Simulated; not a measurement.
Species: Pu V. Configuration: [Xe] 4f14 5d10 5f4 6s1.5 6p6 6d0.5 (fractional occupations, a model configuration).

All-electron calculation, scalar-relativistic Kohn-Sham, r2SCAN, spin-polarised, spherical densities, finite nucleus; open shells are filled with parallel spins first (spin-orbit coupling, left out, can overturn this in heavy ions); meta-GGA in the generalised Kohn-Sham scheme; Fermi nuclear charge, rms radius 5.8948 fm. Program: a radial shooting solver on a logarithmic mesh with Libxc functionals.

Energy parts (Ry):
part                        energy
total                  -59098.0016
kinetic                 70043.0571
electron-nucleus      -149799.0161
Hartree                 21636.9157
exchange-correlation     -978.9583

Orbitals (lengths in bohr, moments of r in powers of bohr):
[
 {"orbital": "1s up", "occ.": "1", "eigenvalue (Ry)": "-8993.055", "<r>": "0.01322", "<r^2>": "0.0002464"},
 {"orbital": "1s down", "occ.": "1", "eigenvalue (Ry)": "-8993.052", "<r>": "0.01322", "<r^2>": "0.0002464"},
 {"orbital": "2s up", "occ.": "1", "eigenvalue (Ry)": "-1700.918", "<r>": "0.05548", "<r^2>": "0.003669"},
 {"orbital": "2s down", "occ.": "1", "eigenvalue (Ry)": "-1700.916", "<r>": "0.05548", "<r^2>": "0.003668"},
 {"orbital": "2p up", "occ.": "3", "eigenvalue (Ry)": "-1403.643", "<r>": "0.05200", "<r^2>": "0.003317"},
 {"orbital": "2p down", "occ.": "3", "eigenvalue (Ry)": "-1403.640", "<r>": "0.05200", "<r^2>": "0.003317"},
 {"orbital": "3s up", "occ.": "1", "eigenvalue (Ry)": "-436.1027", "<r>": "0.1431", "<r^2>": "0.02347"},
 {"orbital": "3s down", "occ.": "1", "eigenvalue (Ry)": "-436.0515", "<r>": "0.1431", "<r^2>": "0.02347"},
 {"orbital": "3p up", "occ.": "3", "eigenvalue (Ry)": "-353.7190", "<r>": "0.1478", "<r^2>": "0.02538"},
 {"orbital": "3p down", "occ.": "3", "eigenvalue (Ry)": "-353.6655", "<r>": "0.1478", "<r^2>": "0.02538"},
 {"orbital": "3d up", "occ.": "5", "eigenvalue (Ry)": "-284.2089", "<r>": "0.1347", "<r^2>": "0.02120"},
 {"orbital": "3d down", "occ.": "5", "eigenvalue (Ry)": "-284.1673", "<r>": "0.1347", "<r^2>": "0.02120"},
 {"orbital": "4s up", "occ.": "1", "eigenvalue (Ry)": "-115.6366", "<r>": "0.3092", "<r^2>": "0.1078"},
 {"orbital": "4s down", "occ.": "1", "eigenvalue (Ry)": "-115.6079", "<r>": "0.3092", "<r^2>": "0.1078"},
 {"orbital": "4p up", "occ.": "3", "eigenvalue (Ry)": "-88.64652", "<r>": "0.3336", "<r^2>": "0.1263"},
 {"orbital": "4p down", "occ.": "3", "eigenvalue (Ry)": "-88.62583", "<r>": "0.3337", "<r^2>": "0.1263"},
 {"orbital": "4d up", "occ.": "5", "eigenvalue (Ry)": "-62.10102", "<r>": "0.3460", "<r^2>": "0.1376"},
 {"orbital": "4d down", "occ.": "5", "eigenvalue (Ry)": "-62.07582", "<r>": "0.3460", "<r^2>": "0.1376"},
 {"orbital": "4f up", "occ.": "7", "eigenvalue (Ry)": "-34.32389", "<r>": "0.3405", "<r^2>": "0.1354"},
 {"orbital": "4f down", "occ.": "7", "eigenvalue (Ry)": "-34.27679", "<r>": "0.3404", "<r^2>": "0.1353"},
 {"orbital": "5s up", "occ.": "1", "eigenvalue (Ry)": "-28.59243", "<r>": "0.6416", "<r^2>": "0.4597"},
 {"orbital": "5s down", "occ.": "1", "eigenvalue (Ry)": "-28.43725", "<r>": "0.6398", "<r^2>": "0.4571"},
 {"orbital": "5p up", "occ.": "3", "eigenvalue (Ry)": "-20.19717", "<r>": "0.7214", "<r^2>": "0.5835"},
 {"orbital": "5p down", "occ.": "3", "eigenvalue (Ry)": "-19.98419", "<r>": "0.7187", "<r^2>": "0.5791"},
 {"orbital": "5d up", "occ.": "5", "eigenvalue (Ry)": "-11.42306", "<r>": "0.8394", "<r^2>": "0.7990"},
 {"orbital": "5d down", "occ.": "5", "eigenvalue (Ry)": "-11.15220", "<r>": "0.8357", "<r^2>": "0.7926"},
 {"orbital": "6s up", "occ.": "1", "eigenvalue (Ry)": "-6.88775", "<r>": "1.375", "<r^2>": "2.105"},
 {"orbital": "6s down", "occ.": "0.5", "eigenvalue (Ry)": "-6.60730", "<r>": "1.392", "<r^2>": "2.161"},
 {"orbital": "6p up", "occ.": "3", "eigenvalue (Ry)": "-4.70140", "<r>": "1.640", "<r^2>": "3.001"},
 {"orbital": "6p down", "occ.": "3", "eigenvalue (Ry)": "-4.49239", "<r>": "1.666", "<r^2>": "3.095"},
 {"orbital": "5f up", "occ.": "4", "eigenvalue (Ry)": "-3.39342", "<r>": "1.206", "<r^2>": "1.722"},
 {"orbital": "5f down", "occ.": "0", "eigenvalue (Ry)": "-3.09608", "<r>": "1.219", "<r^2>": "1.771"},
 {"orbital": "6d up", "occ.": "0.5", "eigenvalue (Ry)": "-2.54891", "<r>": "2.200", "<r^2>": "5.440"},
 {"orbital": "6d down", "occ.": "0", "eigenvalue (Ry)": "-2.38605", "<r>": "2.218", "<r^2>": "5.538"},
 {"orbital": "7s up", "occ.": "0", "eigenvalue (Ry)": "-2.30632", "<r>": "2.918", "<r^2>": "9.439"},
 {"orbital": "7s down", "occ.": "0", "eigenvalue (Ry)": "-2.14289", "<r>": "2.961", "<r^2>": "9.794"},
 {"orbital": "7p up", "occ.": "0", "eigenvalue (Ry)": "-1.73410", "<r>": "3.555", "<r^2>": "13.98"},
 {"orbital": "6f up", "occ.": "0", "eigenvalue (Ry)": "-1.12269", "<r>": "4.016", "<r^2>": "18.11"}
]

The highest occupied level is 6d up at -34.680 eV. The configuration is held as typed, so some empty levels lie below it. Spin moment in Bohr magnetons: 5. The density falls to 0.001 e/bohr^3 at r = 3.45 bohr. The electron density at the nucleus is 8.022e+06 e/bohr^3 (large components only). The spin density at the nucleus is 900.9 e/bohr^3 (1s 3.8, 2s 0.1, 3s -17.1, 4s 24.8, 5s -75.2, 6s 964.5).

Time and hardware: the run behind this took 0.35 s of wall time on one thread (processor not recorded).
